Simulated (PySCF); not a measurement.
IZn (SMILES [Zn][I]), doublet, at a GFN2-xTB geometry (such geometries of metal compounds can be far from the true shape) (the spin is typed, not shown lowest) (core potentials on I).

Here is a job for PySCF.
```python
from pyscf import gto, scf, dft

mol = gto.Mole()
mol.atom = '''
    Zn   -0.00000000   -0.00000000   -1.67739996
    I     0.00000000    0.00000000    0.94947168
'''
mol.basis = 'def2-tzvp'
mol.ecp = {'I': 'def2-tzvp'}
mol.spin = 1
mol.verbose = 3
mol.build()

mf = dft.UKS(mol)
mf.xc = 'pbe'
mf = mf.density_fit(auxbasis='def2-universal-jkfit')
mf.kernel()
```

### Question
Give the dipole moment at the level PySCF with DF-PBE/def2-TZVP.

### Answer
2.38 D

### Question
What is the computed HOMO energy (DF-PBE/def2-TZVP)?

### Answer
-5.59 eV

### Question
Estimate the number of basis functions that DF-PBE/def2-TZVP returns for this input.

### Answer
98

### Question
What is the computed total energy (DF-PBE/def2-TZVP)?

### Answer
-2076.8476 Eh

### Question
What is the computed <S^2> (DF-PBE/def2-TZVP)?

### Answer
0.753

### Question
Give the Mulliken (on the basis functions themselves) charges in atom order at the level DF-PBE/def2-TZVP.

### Answer
Zn1 0.24, I2 -0.24

These values belong to the state on which the SCF converged, which isn't shown to be the lowest.
